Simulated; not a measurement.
Results of a calculation; reference values are marked as such.
Species: Pa LXVIII. Configuration: [Ar] 3d6. Code: a radial shooting solver on a logarithmic mesh with Libxc functionals. Model: Dirac Kohn-Sham, LB94 model potential, spin-unpolarised, spherical densities, finite nucleus; open shells fill j = l - 1/2 first; Fermi nuclear charge, rms radius 5.6995 fm.

Normalised radial functions P(r) = r R(r) (large component), r in bohr:

r	2p3/2	3p1/2	3d5/2
0.0008493	0.0157	0.0848	0.0000
0.001179	0.0287	0.1150	0.0001
0.001624	0.0514	0.1562	0.0002
0.002254	0.0928	0.2164	0.0006
0.003104	0.1634	0.3007	0.0016
0.004309	0.2874	0.4249	0.0039
0.005934	0.4888	0.5963	0.0095
0.008237	0.8189	0.8364	0.0232
0.01134	1.3047	1.1345	0.0540
0.01575	1.9938	1.4728	0.1240
0.02169	2.8088	1.7368	0.2667
0.0301	3.6132	1.7396	0.5486
0.04146	4.0471	1.2192	1.0196
0.05755	3.7762	-0.0129	1.7122
0.07925	2.7560	-1.6253	2.4345
0.11	1.4124	-2.8246	2.8279
0.1515	0.4657	-2.7232	2.4863
0.2103	0.0786	-1.5417	1.4843
0.2896	0.0059	-0.4744	0.5347
0.4021	0.0001	-0.0610	0.0897

2p3/2: eigenvalue -21465 eV, 0 radial nodes, <r> = 0.0562 bohr, 90 % of the charge inside 0.0913 bohr. 3p1/2: eigenvalue -9388.9 eV, 1 radial node at r = 0.0574 bohr, <r> = 0.135 bohr, 90 % of the charge inside 0.204 bohr. 3d5/2: eigenvalue -7838.8 eV, 0 radial nodes, <r> = 0.134 bohr, 90 % of the charge inside 0.205 bohr.

The run behind this took 0.07 s of wall time on one thread (processor not recorded).
